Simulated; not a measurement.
Species: Hf II. Configuration: [Xe] 4f14 5d1 6s2. All-electron calculation, scalar-relativistic Kohn-Sham, LDA (Slater exchange, Perdew-Zunger correlation), spin-polarised, spherical densities, point nucleus; open shells are filled with parallel spins first (spin-orbit coupling, left out, can overturn this in heavy ions). Program: a radial shooting solver on a logarithmic mesh with Libxc functionals.

Normalised radial functions P(r) = r R(r), r in bohr:

r           5p up    5d up
0.002352   0.0062   0.0000
0.003711   0.0132   0.0001
0.005854   0.0278   0.0004
0.009237   0.0563   0.0015
0.01457    0.1066   0.0050
0.02299    0.1787   0.0153
0.03628    0.2384   0.0426
0.05724    0.1869   0.1003
0.08958   -0.0654   0.1770
0.1413    -0.3359   0.1859
0.223     -0.0878  -0.0099
0.3518     0.4768  -0.2810
0.5551     0.1483  -0.1762
0.8758    -0.7881   0.3206
1.382     -0.9258   0.6929
2.18      -0.3929   0.6490
3.44      -0.0606   0.3498
5.427     -0.0023   0.0925
8.563     0.0000   0.0081

5p up: eigenvalue -45.135 eV, 3 radial nodes at r = 0.0818, 0.238, 0.597 bohr, <r> = 1.34 bohr, 90 % of the charge inside 1.96 bohr. 5d up: eigenvalue -11.194 eV, 2 radial nodes at r = 0.220, 0.666 bohr, <r> = 2.15 bohr, 90 % of the charge inside 3.40 bohr.

Cost: the calculation behind this took 0.32 s (wall time) on one thread (processor not recorded).
